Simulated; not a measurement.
The americium ion Am3+, configuration [Rn] 5f6 (the NIST ground configuration). Method: Dirac Kohn-Sham, XLYP, spin-unpolarised, spherical densities, point nucleus; open shells fill j = l - 1/2 first; computed with a radial shooting solver on a logarithmic mesh with Libxc functionals.

Unscreened Slater integrals over Kohn-Sham orbitals (cm^-1). Large and small components are both included. Empty in this configuration: 5f7/2.

integral          value
F0(5f5/2,5f5/2)  161420
F2(5f5/2,5f5/2)   79662
F4(5f5/2,5f5/2)   51758
F0(5f5/2,6p3/2)  127340
F2(5f5/2,6p3/2)   55841
G2(5f5/2,6p3/2)   36299
G4(5f5/2,6p3/2)   26869
F0(5f5/2,6p1/2)  140530
G2(5f5/2,6p1/2)   49284
F0(5f5/2,6s1/2)  150040
G3(5f5/2,6s1/2)   47923
F0(5f5/2,5f7/2)  159280
F2(5f5/2,5f7/2)   78494
F4(5f5/2,5f7/2)   50955
G2(5f5/2,5f7/2)   78396
G4(5f5/2,5f7/2)   50903
G6(5f5/2,5f7/2)   37257
F0(6p3/2,6p3/2)  112570
F2(6p3/2,6p3/2)   61704
F0(6p3/2,6p1/2)  119850
G2(6p3/2,6p1/2)   61360
F0(6p3/2,6s1/2)  124500
G1(6p3/2,6s1/2)   72872
F0(6p3/2,5f7/2)  126390
F2(6p3/2,5f7/2)   56242
G2(6p3/2,5f7/2)   37647
G4(6p3/2,5f7/2)   27696
F0(6p1/2,6p1/2)  129510
F0(6p1/2,6s1/2)  135910
G1(6p1/2,6s1/2)   93491
F0(6p1/2,5f7/2)  139230
G4(6p1/2,5f7/2)   36233
F0(6s1/2,6s1/2)  143670
F0(6s1/2,5f7/2)  148460
G3(6s1/2,5f7/2)   48445
F0(5f7/2,5f7/2)  157210
F2(5f7/2,5f7/2)   77424
F4(5f7/2,5f7/2)   50231
F6(5f7/2,5f7/2)   36751

The calculation behind this needed 0.25 s (wall time) on one thread (processor not recorded).
